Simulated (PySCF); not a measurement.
CH3Be, doublet, at a GFN2-xTB geometry (such geometries of metal compounds can be far from the true shape) (the spin is typed, not shown lowest).

Input for PySCF:
```python
from pyscf import gto, scf, dft

mol = gto.M(
    atom='''
Be   -0.908177   -0.557779   -0.751705
C     0.303123    0.186171    0.250898
H     0.872687   -0.530367    0.845757
H    -0.107342    0.896662    0.970902
H     1.048623    0.747798   -0.315222
''',
    basis='6-311g**',
    charge=0,
    spin=1,
    verbose=5,
)

mf = dft.UKS(mol)
mf.xc = 'pbe'
mf.kernel()
```

Problem. What does this run give for the number of basis functions, total energy, HOMO energy, Mulliken (on the basis functions themselves) charges in atom order, nuclear repulsion energy, dipole moment?

Solution. 
| Property | Result |
|---|---|
| number of basis functions | 54 |
| total energy | -54.5056 Eh |
| HOMO energy | -4.48 eV |
| Mulliken (on the basis functions themselves) charges in atom order | Be1 0.16, C2 -0.54, H3 0.13, H4 0.13, H5 0.13 |
| nuclear repulsion energy | 19.5954 Eh |
| dipole moment | 0.36 D |

These values belong to the state on which the SCF converged, which isn't shown to be the lowest.
